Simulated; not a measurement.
Values are calculated unless marked as measured or tabulated.
Neutral nobelium inside a hard spherical wall (all orbitals vanish at R), configuration held at [Rn] 5f14 7s2 and not refilled when levels cross. Code: a radial shooting solver on a logarithmic mesh with Libxc functionals. Model: scalar-relativistic Kohn-Sham, LDA (Slater exchange, VWN5 correlation), spin-unpolarised, spherical densities, finite nucleus; Fermi nuclear charge, rms radius 5.9 fm (estimated from 0.836 A^(1/3) + 0.57 fm). Eigenvalues in eV, with the zero of energy where the potential of the charges vanishes at infinity; a dash marks a level that is unbound or too diffuse for the functional's potential to be trusted. A positive occupied level is held by the wall or, in an anion where self-interaction has pushed it up, behind a barrier. The pressure on the wall is -dE/dV.

R (bohr),E (hartree),kinetic (hartree),e(6s),e(6p),e(5f),e(7s),"e(7p, empty)","e(6d, empty)",pressure (GPa)
free,-36524.3053,45117.352,-63.970,-25.904,-5.998,-4.330,-0.847,-0.426,0
15,-36524.3053,45117.352,-63.969,-25.903,-5.997,-4.329,-0.825,-0.416,< 0.0001
12,-36524.3052,45117.354,-63.956,-25.889,-5.984,-4.319,-0.730,-0.376,0.00244
8,-36524.2958,45117.435,-63.547,-25.487,-5.581,-3.940,0.402,0.185,0.357
7,-36524.2789,45117.546,-63.106,-25.057,-5.145,-3.455,1.507,0.738,1.28
6,-36524.2320,45117.807,-62.287,-24.270,-4.334,-2.369,3.738,1.797,4.90
5,-36524.0942,45118.476,-60.744,-22.822,-2.786,0.234,8.628,3.924,21.7
4,-36523.6166,45120.660,-57.370,-19.710,0.711,7.506,20.978,8.874,130
2.5,-36516.7685,45149.878,-34.600,4.806,26.345,74.586,113.65,46.261,5600

Time and hardware: 9 timed runs behind this took 0.21 to 0.27 s of wall time each (median 0.25 s), on one thread (processor not recorded).
